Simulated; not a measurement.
Cm+, 95 electrons, occupied as [Rn] 5f7 7s2. Calculated with a radial shooting solver on a logarithmic mesh with Libxc functionals: Dirac Kohn-Sham, PBE, spin-unpolarised, spherical densities, point nucleus; open shells are shared between the two j in proportion to 2j + 1; speed of light set to 1370.36 atomic units (10 times the physical value, a model run).

Unscreened Slater integrals over Kohn-Sham orbitals (cm^-1). Large and small components are both included.

integral,value
"F0(7s1/2,7s1/2)",49695
"F0(7s1/2,5f7/2)",63516
"G3(7s1/2,5f7/2)",2590.3
"F0(7s1/2,5f5/2)",63517
"G3(7s1/2,5f5/2)",2589.4
"F0(7s1/2,6p3/2)",61031
"G1(7s1/2,6p3/2)",4335.4
"F0(5f7/2,5f7/2)",179230
"F2(5f7/2,5f7/2)",89613
"F4(5f7/2,5f7/2)",58692
"F6(5f7/2,5f7/2)",43158
"F0(5f7/2,5f5/2)",179250
"F2(5f7/2,5f5/2)",89624
"F4(5f7/2,5f5/2)",58700
"G2(5f7/2,5f5/2)",89623
"G4(5f7/2,5f5/2)",58700
"G6(5f7/2,5f5/2)",43164
"F0(5f7/2,6p3/2)",130620
"F2(5f7/2,6p3/2)",53666
"G2(5f7/2,6p3/2)",30220
"G4(5f7/2,6p3/2)",23057
"F0(5f5/2,5f5/2)",179270
"F2(5f5/2,5f5/2)",89636
"F4(5f5/2,5f5/2)",58708
"F0(5f5/2,6p3/2)",130630
"F2(5f5/2,6p3/2)",53659
"G2(5f5/2,6p3/2)",30205
"G4(5f5/2,6p3/2)",23048
"F0(6p3/2,6p3/2)",112360
"F2(6p3/2,6p3/2)",61680

Timing: the run behind this took 0.28 s of wall time on one thread of Arm Neoverse N1. The host was shared, so the time is rough.
